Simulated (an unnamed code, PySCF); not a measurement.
B(F)(Me)2(NH3) (C2H9BFN), SMILES CB(C)F.N (of its parts, which are bonded in the computed structure), neutral, multiplicity 1. Atoms are numbered in the order given.

```xyz
14

B     -0.0041     0.1015     0.1500
F      1.2797     0.5324     0.5493
C     -0.6679    -0.9429     1.1811
H     -1.6098    -1.3896     0.8135
H     -0.9158    -0.4230     2.1223
H      0.0140    -1.7710     1.4511
C     -0.9376     1.3039    -0.3766
H     -1.2016     1.9616     0.4692
H     -1.8923     0.9627    -0.8169
H     -0.4319     1.9433    -1.1244
N      0.3936    -0.8087    -1.2316
H     -0.4300    -1.2170    -1.6779
H      1.0321    -1.5646    -0.9715
H      0.8695    -0.2097    -1.9108
```
Charge 0, spin multiplicity 1.

The structure is a stationary point at B3LYP-D3(BJ)/def2-SVP.

Two levels are set side by side: PBE-D3(BJ)/def2-SVP (unnamed code) and B3LYP-D3(BJ)/def2-SVP (unnamed code). Each level has its own optimised geometry; the coordinates shown are those of the second. Frequencies come from the Hessian of PySCF at each geometry. Differences are taken from unrounded values.

```
quantity                            B3LYP-D3(BJ)
----------------------------------  ------------
mean bond length (Å)                       1.233
bond B1–F2 (Å)                             1.412
bond B1–C3 (Å)                             1.611
bond B1–C7 (Å)                             1.611
bond B1–N11 (Å)                            1.702
bond C3–H4 (Å)                             1.105
bond C3–H5 (Å)                             1.103
bond C3–H6 (Å)                             1.106
bond C7–H8 (Å)                             1.103
bond C7–H9 (Å)                             1.105
bond C7–H10 (Å)                            1.106
bond N11–H12 (Å)                           1.022
bond N11–H13 (Å)                           1.023
bond N11–H14 (Å)                           1.023
highest harmonic wavenumber (cm⁻¹)          3579
mean harmonic wavenumber (cm⁻¹)             1456
zero-point energy (kcal/mol)               74.93
```

What does PBE-D3(BJ) give, and how far is it from B3LYP-D3(BJ)? (The exact figures need the calculation; the answer reports its results.)


| quantity | PBE-D3(BJ) | PBE-D3(BJ) minus B3LYP-D3(BJ) |
|---|---|---|
| mean bond length (Å) | 1.239 | 0.006 |
| bond B1–F2 (Å) | 1.421 | 0.009 |
| bond B1–C3 (Å) | 1.616 | 0.005 |
| bond B1–C7 (Å) | 1.616 | 0.005 |
| bond B1–N11 (Å) | 1.695 | -0.006 |
| bond C3–H4 (Å) | 1.112 | 0.007 |
| bond C3–H5 (Å) | 1.111 | 0.007 |
| bond C3–H6 (Å) | 1.113 | 0.007 |
| bond C7–H8 (Å) | 1.111 | 0.007 |
| bond C7–H9 (Å) | 1.112 | 0.007 |
| bond C7–H10 (Å) | 1.113 | 0.007 |
| bond N11–H12 (Å) | 1.029 | 0.007 |
| bond N11–H13 (Å) | 1.031 | 0.007 |
| bond N11–H14 (Å) | 1.031 | 0.007 |
| highest harmonic wavenumber (cm⁻¹) | 3504 | -75 |
| mean harmonic wavenumber (cm⁻¹) | 1421 | -35 |
| zero-point energy (kcal/mol) | 73.12 | -1.81 |

Exact exchange shortens and stiffens bonds; PBE has none. Differences between two approximate levels are no errors against the true value.
